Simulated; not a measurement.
Program: an electronic-structure code.

The input (input.yaml):

```yaml
crystal:
  periodic: [false, false, false]
  atoms:
    - { symbol: Ga, position_ang: [0.199801, -0.067333, 0.165002] }
    - { symbol: O, position_ang: [-0.265552, -0.656676, 1.795346] }
    - { symbol: H, position_ang: [-1.213708, -0.730771, 1.942625] }
    - { symbol: H, position_ang: [1.741279, -0.014397, -0.058706] }
    - { symbol: H, position_ang: [-0.949878, 0.205108, -0.865893] }
    - { symbol: P, position_ang: [0.250713, 3.124267, 1.455946] }
    - { symbol: H, position_ang: [1.547577, 2.658082, 1.086301] }
    - { symbol: H, position_ang: [-0.353865, 2.711646, 0.226199] }
    - { symbol: H, position_ang: [-0.086068, 1.913773, 2.13668] }
basis:
  gaussian: { orbitals: def2-SVP }
hamiltonian:
  xc: pbe0
  dispersion: d4
neb:
  order_check: false
  images: 5
  f_tol: 0.05
  max_iterations: 8
  optimiser: quickmin
  climbing: immediate
  final_atoms:
    - { symbol: Ga, position_ang: [0.37082943, 0.53372075, 0.14944142] }
    - { symbol: O, position_ang: [-0.35394356, -0.27122471, 2.0424612] }
    - { symbol: H, position_ang: [-1.22426534, -0.68279836, 1.96515059] }
    - { symbol: H, position_ang: [1.73444531, -0.23290202, 0.03060345] }
    - { symbol: H, position_ang: [-0.89951049, 0.13309239, -0.69785935] }
    - { symbol: P, position_ang: [0.35522164, 2.69383163, 1.0843257] }
    - { symbol: H, position_ang: [1.67122368, 3.0913164, 0.71085218] }
    - { symbol: H, position_ang: [-0.30448182, 3.35728939, 0.00935584] }
    - { symbol: H, position_ang: [-0.47921984, 0.52137354, 2.58916897] }
  initial_path: idpp
```

Launched with:

```bash
$ dft run input.yaml --threads 2 --pin off --max-ram 3072MiB --backend cpu --events-out ev --progress --plain --runs-dir out
```

**Question.** Does this input run?

**Answer.** The program refused the input.

```
Error: YAML parse error: error: line 23 column 14: unknown variant `quickmin`, expected one of quadratic_models, fire, lbfgs
  --> <input>:23:14
   |
21 |   f_tol: 0.05
22 |   max_iterations: 8
23 |   optimiser: quickmin
   |              ^ unknown variant `quickmin`, expected one of quadratic_models, fire, lbfgs
24 |   climbing: immediate
25 |   final_atoms:
```

Timing: the PBE0-D4/def2-SVP path search behind this (9 atoms in its input) lasted 0.03 s of wall time on 2 threads of Arm Neoverse V1. The host was shared, so the time is rough. The program was a development build.
